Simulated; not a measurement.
PBE against PBE0 for H8O3Si3 (SMILES O[SiH2]O[Si@H](O)[SiH3]), multiplicity 1. Each level is taken at its own relaxed geometries (where no basis is named, def2-TZVP; DFT functionals carry a dispersion term only where D3 is named).

The structure compared is the lowest at PBE0 among those that both levels reach and that pass the checks made (modes over 15 cm⁻¹, clear bonding, no singlet with degenerate open orbitals and, where defined, T1 under 0.022 for singlets or 0.03 for open shells and <S²> within 0.1 of the pure value). Its geometry at PBE0:

```xyz
14

O     -1.3257    -2.0239    -0.0771
Si    -2.0171    -0.6245     0.4281
O     -0.9080     0.5396     0.7083
Si     0.5018     1.2176     0.2196
O      0.2895     2.2003    -1.0810
Si     2.0417    -0.4154    -0.4587
H     -0.8813    -2.5730     0.5702
H     -2.7450    -0.8276     1.7044
H     -2.9155    -0.2108    -0.6699
H      0.9715     2.0172     1.3836
H     -0.1691     3.0319    -0.9489
H      1.6474    -1.0218    -1.7570
H      2.1115    -1.4920     0.5698
H      3.3984     0.1824    -0.5914
```
Charge 0, spin multiplicity 1.

| quantity | PBE | PBE0 | PBE − PBE0 |
|---|---|---|---|
| lost Si–H, Si–H, O–Si; formed Si–Si, O–H, O–H (bonds: 4 H–O, 4 H–Si, 3 O–Si, 2 Si–Si) (C1) above O[SiH2]O[Si@H](O)[SiH3] (C1) (kcal/mol) | 73.6 | 80.8 | -7.2 |
| mean O–H bond (Å) | 0.970 | 0.958 | +0.011 |
| mean O–Si bond (Å) | 1.658 | 1.639 | +0.019 |
| mean Si–H bond (Å) | 1.495 | 1.486 | +0.009 |
| mean Si–Si bond (Å) | 2.354 | 2.345 | +0.009 |
| highest mode (cm⁻¹) | 3762 | 3924 | -162 |
| harmonic zero-point energy (kcal/mol) | 51.54 | 53.36 | -1.81 |

Energy differences are electronic, without zero-point terms. The ab initio and DFT runs are restricted. Only some starts were tried; other isomers or loose complexes may lie lower. Modes are matched by rank, not by symmetry. 

PBE0 is itself an approximate functional, so these are differences between two approximations. Differences are taken before rounding.
Bonds are judged by distance (1.2 times the sum of covalent radii, 1.32 for bridging hydrogen, 1.5 where pieces are held stiffly; atoms across a flat four-ring of two O, N, S or halogen bridges, and doubly bridged s-block atoms, are not joined).
